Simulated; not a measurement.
`O[Si](O)(O)[O][Al]([F])[Cl]`. The species carries charge 0 and has multiplicity 1.

```
atom   x (Å)   y (Å)   z (Å)
  O1   0.081   1.458   1.419
 Si2   0.462   0.068   0.662
  O3   0.625  -1.051   1.840
  O4   1.805   0.314  -0.229
  O5  -0.650  -0.424  -0.405
 Al6  -1.411  -0.323  -1.884
  F7  -1.977  -1.696  -2.570
 Cl8  -1.727   1.472  -2.862
  H9  -0.374   1.378   2.258
 H10   0.636  -1.972   1.579
 H11   2.529   0.778   0.193
```

(1) What are the harmonic wavenumbers in cm⁻¹ at PBE0-D4/def2-TZVP (finite differences of forces, unscaled)? (An estimate is asked.)

Answers

(1) The calculation gave: 14, 31, 32, 150, 188, 204, 225, 239, 262, 300, 316, 359, 395, 400, 478, 659, 816, 830, 837, 870, 916, 983, 997, 1148, 3931, 3931, 3934.

Wall time of a run on this molecule: PBE0-D4/def2-TZVP vibrational analysis, 2.7 min. It ran on one NVIDIA H100 GPU, with 2 threads (processor not recorded). Shared GPU; development build.
